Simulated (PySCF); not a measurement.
B(Cl)3(NH3) (BCl3H3N), SMILES ClB(Cl)Cl.N (of its parts, which are bonded in the computed structure), neutral, multiplicity 1. Atoms are numbered in the order given.

```xyz
8

B      0.0000     0.0000    -0.0985
Cl    -1.5313    -0.8841     0.3670
Cl     0.0000     1.7682     0.3670
Cl     1.5313    -0.8841     0.3670
N      0.0000     0.0000    -1.7179
H      0.8329     0.4809    -2.0673
H     -0.8329     0.4809    -2.0673
H      0.0000    -0.9617    -2.0673
```

Geometry optimised at PBE0-D3(BJ)/def2-SVP. The structure was generated by enumeration; whether it is a known compound was not checked.

Calculation: M06-2X/def2-TZVP (PySCF).

Atomic charges (e):

```
atom  meta-Löwdin  Mulliken  Löwdin
----  -----------  --------  ------
B1           0.09      0.12   -1.99
Cl2         -0.20     -0.20    0.42
Cl3         -0.20     -0.20    0.42
Cl4         -0.20     -0.20    0.42
N5          -0.32     -0.45    0.10
H6           0.28      0.31    0.21
H7           0.28      0.31    0.21
H8           0.28      0.31    0.21
```

### Question
Give the Mayer and Wiberg (Löwdin basis) orders of the bonds. (An estimate is asked for; the answer gives what the named calculation found.)

### Answer

| bond | Mayer | Wiberg |
|---|---|---|
| B1–Cl2 | 1.16 | 1.94 |
| B1–Cl3 | 1.16 | 1.94 |
| B1–Cl4 | 1.16 | 1.94 |
| B1–N5 | 0.72 | 1.13 |
| N5–H6 | 0.88 | 0.89 |
| N5–H7 | 0.88 | 0.89 |
| N5–H8 | 0.88 | 0.89 |
